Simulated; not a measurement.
Input:

```yaml
crystal:
  periodic: [false, false, false]
  atoms:
    - { symbol: B, position_ang: [-0.042481, 0.274748, -0.207469] }
    - { symbol: F, position_ang: [-0.097165, -0.247616, 1.42731] }
    - { symbol: "N", position_ang: [1.218352, 0.208913, -0.845942] }
    - { symbol: H, position_ang: [1.48008, -0.633751, -1.357348] }
    - { symbol: H, position_ang: [2.005285, 0.773372, -0.533647] }
    - { symbol: "N", position_ang: [-1.272601, -0.173619, -0.747674] }
    - { symbol: H, position_ang: [-2.09038, -0.292769, -0.151513] }
    - { symbol: H, position_ang: [-1.511901, 0.100024, -1.700496] }
    - { symbol: Cl, position_ang: [-0.032856, 2.242363, 0.797652] }
    - { symbol: H, position_ang: [-0.067333, 0.838834, 1.610727] }
basis:
  gaussian: { orbitals: def2-SVP }
hamiltonian:
  xc: pbe
  dispersion: d4
md:
  timestep: 0.5
  n_steps: 200
  ensemble: nve
  temperature: 100.0
  initial_velocities: maxwell_boltzmann
  seed: 8488
```

Launched with:

```bash
$ dft run input.yaml --threads 2 --pin off --max-ram 3072MiB --backend cpu --events-out ev --progress --plain --runs-dir out
```

Hardware: 2 threads of Arm Neoverse V1, with other jobs on the host.

Q: Roughly how long does this run take, and how much memory?

A: 5.2 min, with a peak of 0.13 GiB, for 201 ionic steps.
